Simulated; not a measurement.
Reactions of ClGeH2N (`[NH2][Ge][Cl]`).

Computed with an electronic-structure code on PBE0-D4/def2-TZVP structures; ΔE is electronic, products minus reactants. CBS: MP2 limit from def2 TZ/QZ plus the TZ coupled-cluster correction, frozen cores. This one scheme is used for every species. DFT in def2-TZVPP. For Br, Ge outer-core shells are correlated without core-valence functions, which leaves a few kJ/mol of doubt a bond. Scalar relativity is left out up to krypton. One conformer a species, not always the lowest.

```tsv
reaction	ωB97X-V (kcal/mol)	CCSD/CBS(def2) (kcal/mol)	B2PLYP (kcal/mol)	CCSD(T)/CBS(def2) (kcal/mol)
`[NH2][Ge][Cl]` + H₂O → `[OH][Ge][Cl]` + NH₃	-5.8	-4.3	-6.0	-4.3
`[NH2][Ge][Cl]` + H₂S → `[NH2][Ge][SH]` + HCl	8.4	7.7	8.1	7.2
`[NH2][Ge][Cl]` + H₂ → `[Cl][GeH]` + NH₃	17.5	16.9	17.9	18.3
`[NH2][Ge][Cl]` + HBr → `[Cl][Ge][Br]` + NH₃	-12.1	-12.8	-13.3	-12.8
`[NH2][Ge][Cl]` + silanol → `[NH2][Ge][O][SiH3]` + HCl	7.1	7.0	7.3	6.9
`[NH2][Ge][Cl]` + CH₃OH → `C[O][Ge][NH2]` + HCl	10.4	10.7	10.5	10.3
`[NH2][Ge][Cl]` + HCl → `[Cl][Ge][Cl]` + NH₃	-10.7	-10.7	-11.4	-10.7
```

Largest T1 diagnostic: 0.014, for `C[O][Ge][NH2]`.

Wall-clock times of runs on species here (2 to 9 atoms): PBE0-D4/def2-TZVPP single point (16 runs), 0.05 to 2.9 s each; PBE0-D4/def2-TZVP vibrational analysis (16 runs), 0.15 to 89 s each. They ran on 2 to 4 threads of various AMD EPYC and Arm Neoverse processors (where recorded). Some hosts were shared, and the program was a development build.
